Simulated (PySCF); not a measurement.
C₄H₁₁Ge, charge +1, singlet, at a GFN2-xTB geometry (a state made from the parent by changing its charge); DF-B3LYP/def2-SV(P) in PySCF.

PySCF was given this input:
```python
from pyscf import gto, scf, dft

mol = gto.M(
    atom='''
C    -2.333410   -0.639397    1.511714
C    -1.166214   -0.701153    0.530923
C    -1.612457   -0.361307   -0.887050
C    -0.078793    0.294964    0.966324
Ge    1.289394    0.341241   -0.484421
H    -3.096753   -1.354957    1.218446
H    -2.779087    0.351854    1.520586
H    -2.009480   -0.885513    2.518928
H    -0.752249   -1.717074    0.543691
H    -2.025386    0.645910   -0.937164
H    -0.743143   -0.413225   -1.576979
H    -2.360734   -1.062477   -1.248424
H     0.388164    0.003326    1.912076
H    -0.488416    1.306633    1.073966
H     1.675565    1.552495   -1.345485
H     2.076160   -0.905324   -0.909644
''',
    basis='def2-sv(p)',
    charge=1,
    spin=0,
    verbose=4,
)

mf = dft.RKS(mol)
mf.xc = 'b3lyp'
mf.grids.atom_grid = (150, 974)
mf = mf.density_fit(auxbasis='def2-universal-jkfit')
mf.kernel()
```

Write the output that PySCF gives for this input, abridged.


```
PySCF version 2.14.0

[INPUT] verbose = 4
[INPUT] num. atoms = 16
[INPUT] num. electrons = 66
[INPUT] charge = 1
[INPUT] spin (= nelec alpha-beta = 2S) = 0
[INPUT] symmetry False subgroup None
[INPUT] Mole.unit = angstrom
[INPUT] Symbol           X                Y                Z      unit          X                Y                Z       unit  Magmom
[...]
nuclear repulsion = 347.74998883542
number of shells = 58
number of NR pGTOs = 214
number of NR cGTOs = 110
basis = def2-sv(p)
ecp = {}

******** <class 'pyscf.df.df_jk.DFRKS'> ********
method = DFRKS
initial guess = minao
damping factor = 0
level_shift factor = 0
DIIS = <class 'pyscf.scf.diis.CDIIS'>
diis_start_cycle = 1
diis_space = 8
diis_damp = 0
SCF conv_tol = 1e-09
SCF conv_tol_grad = None
SCF max_cycles = 50
direct_scf = False
XC library pyscf.dft.libxc version 7.1.2
    S. Lehtola, C. Steigemann, M. J. T. Oliveira, and M. A. L. Marques,  SoftwareX 7, 1–5 (2018)
XC functionals = b3lyp
    P. J. Stephens, F. J. Devlin, C. F. Chabalowski, and M. J. Frisch,  J. Phys. Chem. 98, 11623 (1994)
radial grids:
    Treutler-Ahlrichs [JCP 102, 346 (1995); DOI:10.1063/1.469408] (M4) radial grids

becke partition: Becke, JCP 88, 2547 (1988); DOI:10.1063/1.454033
pruning grids: <function nwchem_prune>
grids dens level: 3
symmetrized grids: False
atomic radii adjust function: <function treutler_atomic_radii_adjust>
User specified grid scheme (150, 974)
small_rho_cutoff = 0
Set gradient conv threshold to 3.16228e-05
Initial guess from minao.
tot grids = 1298160
******** <class 'pyscf.df.df.DF'> ********
auxbasis = def2-universal-jkfit
init E= -2235.18028752036
[...]
cycle= 1 E= -2235.30269798558  delta_E= -0.122  |g|= 0.628  |ddm|= 3.69
[...]
cycle= 2 E= -2235.18637949502  delta_E= 0.116  |g|= 0.925  |ddm|= 1.77
[...]
cycle= 3 E= -2235.39112248207  delta_E= -0.205  |g|= 0.0927  |ddm|= 1.11
[...]
cycle= 4 E= -2235.39310016848  delta_E= -0.00198  |g|= 0.046  |ddm|= 0.151
[...]
cycle= 5 E= -2235.39360170251  delta_E= -0.000502  |g|= 0.00658  |ddm|= 0.0465
[...]
cycle= 6 E= -2235.39361234491  delta_E= -1.06e-05  |g|= 0.00291  |ddm|= 0.00967
[...]
cycle= 7 E= -2235.39361453847  delta_E= -2.19e-06  |g|= 0.000348  |ddm|= 0.00309
[...]
cycle= 8 E= -2235.3936145843  delta_E= -4.58e-08  |g|= 0.000149  |ddm|= 0.000666
[...]
cycle= 9 E= -2235.39361459031  delta_E= -6.01e-09  |g|= 3.25e-05  |ddm|= 0.000186
[...]
cycle= 10 E= -2235.39361459062  delta_E= -3.16e-10  |g|= 8.48e-06  |ddm|= 5.55e-05
[...]
Extra cycle  E= -2235.39361459064  delta_E= -1.73e-11  |g|= 7.71e-06  |ddm|= 2.34e-05
converged SCF energy = -2235.39361459064
```
